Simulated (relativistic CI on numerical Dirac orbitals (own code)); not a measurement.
# What each ingredient does to the levels of Fr VIII

Base calculation: Dirac-Coulomb-Breit CI, orbitals from a KLI potential per configuration, QED by a radiative potential, unscaled Slater integrals.

Configurations in the expansion (outside the closed core [Xe] 4f14): 5d10 6s2, 5d10 6s 6p, 5d10 6s 6d, 5d10 6s 5f, 5d10 6s 6f, 5d9 6s2 5f, 5d10 6p 6d, 5d10 6s 6g, 5d10 6s 7s, 5d9 6s2 6p, 5d10 6p2, 5d9 5f 6p2, 5d10 5f2, 5d9 5f3, 5d10 6d2, 5d9 5f 6d2. Double excitations out of closed p, d and f shells are left out; levels of such configurations are missing from the list, as are those of other unlisted configurations, and high levels can miss mixing partners. These lack a partner that the ground configuration has and come out too high: 5d9 6s2 6p.

The lowest level and the first level of each name with at least 55 % of one term (blank where a level has no safe partner in the second run):

| Level | Base (cm⁻¹) | Shift (cm⁻¹) |
| --- | --- | --- |
| 5d10 6s2 1S_0 | 0 | 0 |
| 5d10 6s 6p 3P°_0 | 99176 | +1502 |
| 5d10 6s 6p 3P°_1 | 107818 | +1098 |
| 5d10 6s 6p 3P°_2 | 158005 | +1276 |
| 5d10 6s 6p 1P°_1 | 182401 | -502 |
| 5d10 6p2 3P_0 | 257027 | -1107 |
| 5d10 6p2 1D_2 | 302757 | +402 |
| 5d10 6p2 3P_1 | 303021 | -156 |
| 5d10 6s 5f 3F°_2 | 303427 | -348 |
| 5d10 6s 5f 3F°_3 | 304132 | -356 |
| 5d10 6s 5f 3F°_4 | 305307 | -371 |
| 5d10 6s 5f 1F°_3 | 315973 | -1368 |
| 5d10 6s 6d 3D_1 | 348398 | -695 |
| 5d10 6s 6d 3D_3 | 356687 | -749 |
| 5d10 6p2 1S_0 | 383262 | -2424 |
| 5d10 6s 7s 3S_1 | 401048 | -764 |
| 5d10 6s 7s 1S_0 | 411747 | -1850 |
| 5d9 6s2 6p 3P°_2 | 417055 | -163 |
| 5d9 6s2 6p 3F°_2 | 456664 | -1 |
| 5d10 6p 6d 3F°_2 | 465992 | +283 |
| 5d9 6s2 6p 3F°_4 | 477691 | -711 |
| 5d10 6p 6d 3F°_3 | 481141 | +142 |

At this charge configurations can still be misplaced by up to about 7 % of their energy. Levels and lines within the n = 5 or 6 shells can be off by up to 10 % or somewhat more, and those that change n by about 2 %, since core polarisation is missing. Levels that differ in their count of f electrons can be misplaced by several ten thousand cm⁻¹, since the correlation energy of f electrons is missing or only estimated; rates across such gaps can be off by orders of magnitude.

Question: One thing was changed in a second run, which moved the levels as shown. Which?
A. Breit term removed
B. QED terms removed
C. valence Slater integrals scaled by 0.9
D. configuration mixing switched off

Answer: C. Valence Slater integrals scaled by 0.9. Scaling acts on the splittings between terms and on the mixing, and leaves the fine structure of pure LS terms nearly alone; in jj coupling it moves the levels of one term differently.

LS names give the leading component of a level, which can be under half, so a name can repeat, a term be missing and a line seem to break the LS rules.

Two timed runs behind this took 2.4 s of wall time each, on one thread of Arm Neoverse V1. The hosts were shared with other jobs.
